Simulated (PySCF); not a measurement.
The aim was a calculation of Cl2Si, charge -1, doublet, geometry from GFN2-xTB (a state made from the parent by changing its charge; the spin is typed, not shown lowest) (in this run its highest filled SCF level lies above zero, so its values depend strongly on the basis, on diffuse functions most of all) with PBE/6-31G* (PySCF).

Input for PySCF:
```python
from pyscf import gto, scf, dft

mol = gto.Mole()
mol.atom = '''
    Si    0.060436   -0.045291    1.065078
    Cl    1.165349    1.419835   -0.446517
    Cl   -1.215120   -1.382537   -0.430606
'''
mol.basis = '6-31g*'
mol.charge = -1
mol.spin = 1
mol.verbose = 4
mol.build()

mf = dft.UKS(mol)
mf.xc = 'pbe,lyp'
mf.kernel()
```

Output, abridged:

```
PySCF version 2.14.0

[INPUT] verbose = 4
[INPUT] num. atoms = 3
[INPUT] num. electrons = 49
[INPUT] charge = -1
[INPUT] spin (= nelec alpha-beta = 2S) = 1
[INPUT] symmetry False subgroup None
[INPUT] Mole.unit = angstrom
[INPUT] Symbol           X                Y                Z      unit          X                Y                Z       unit  Magmom
[INPUT]  1 Si     0.060436000000  -0.045291000000   1.065078000000 AA    0.114207488064  -0.085587585908   2.012705721300 Bohr   0.0
[INPUT]  2 Cl     1.165349000000   1.419835000000  -0.446517000000 AA    2.202190449536   2.683099292072  -0.843794839962 Bohr   0.0
[INPUT]  3 Cl    -1.215120000000  -1.382537000000  -0.430606000000 AA   -2.296244008481  -2.612616287078  -0.813727407594 Bohr   0.0

nuclear repulsion = 147.540066560743
number of shells = 24
number of NR pGTOs = 153
number of NR cGTOs = 54
basis = 6-31g*
ecp = {}

******** <class 'pyscf.dft.uks.UKS'> ********
method = UKS
initial guess = minao
damping factor = 0
level_shift factor = 0
DIIS = <class 'pyscf.scf.diis.CDIIS'>
diis_start_cycle = 1
diis_space = 8
diis_damp = 0
SCF conv_tol = 1e-09
SCF conv_tol_grad = None
SCF max_cycles = 50
direct_scf = True
direct_scf_tol = 1e-13
number electrons alpha = 25  beta = 24
XC library pyscf.dft.libxc version 7.1.2
    S. Lehtola, C. Steigemann, M. J. T. Oliveira, and M. A. L. Marques,  SoftwareX 7, 1–5 (2018)
XC functionals = pbe,lyp
    J. P. Perdew, K. Burke, and M. Ernzerhof,  Phys. Rev. Lett. 77, 3865 (1996)
    J. P. Perdew, K. Burke, and M. Ernzerhof,  Phys. Rev. Lett. 78, 1396 (1997)
    C. Lee, W. Yang, and R. G. Parr,  Phys. Rev. B 37, 785 (1988)
    B. Miehlich, A. Savin, H. Stoll, and H. Preuss,  Chem. Phys. Lett. 157, 200 (1989)
radial grids:
    Treutler-Ahlrichs [JCP 102, 346 (1995); DOI:10.1063/1.469408] (M4) radial grids

becke partition: Becke, JCP 88, 2547 (1988); DOI:10.1063/1.454033
pruning grids: <function nwchem_prune>
grids dens level: 3
symmetrized grids: False
atomic radii adjust function: <function treutler_atomic_radii_adjust>
small_rho_cutoff = 0
Set gradient conv threshold to 3.16228e-05
tot grids = 56944
init E= -1209.37306800712

cycle= 1 E= -1209.46137770338  delta_E= -0.0883  |g|= 0.32  |ddm|= 1.22
cycle= 2 E= -1209.16141466817  delta_E=  0.3  |g|= 0.722  |ddm|=  1.4
cycle= 3 E= -1209.53323174457  delta_E= -0.372  |g|= 0.0611  |ddm|=    1
cycle= 4 E= -1209.53629707367  delta_E= -0.00307  |g|= 0.0241  |ddm|= 0.182
cycle= 5 E= -1209.53672368686  delta_E= -0.000427  |g|= 0.00476  |ddm|= 0.0346
cycle= 6 E= -1209.5367458401  delta_E= -2.22e-05  |g|= 0.000539  |ddm|= 0.0108
cycle= 7 E= -1209.53674614575  delta_E= -3.06e-07  |g|= 0.000219  |ddm|= 0.00145
cycle= 8 E= -1209.53674618614  delta_E= -4.04e-08  |g|= 5.66e-05  |ddm|= 0.000431
cycle= 9 E= -1209.53674618892  delta_E= -2.78e-09  |g|= 6.64e-06  |ddm|= 0.000115
cycle= 10 E= -1209.53674618896  delta_E= -4.59e-11  |g|= 2.94e-06  |ddm|= 2.49e-05
Extra cycle  E= -1209.53674618895  delta_E= 1.05e-11  |g|= 4.42e-06  |ddm|= 1.49e-05
converged SCF energy = -1209.53674618895  <S^2> = 0.75254228  2S+1 = 2.0025407
```

Question: Find the mistake and give the fix.

Answer: The correlation part of another functional was typed. The run ends without an error, but with the wrong result: -1209.53675 Eh against -1209.41173 Eh for the correct input (-78.4 kcal/mol). Signs: functional in use pbe,lyp in place of pbe. Mend: 'pbe'.
```diff
 mf = dft.UKS(mol)
-mf.xc = 'pbe,lyp'
+mf.xc = 'pbe'
 mf.kernel()
```
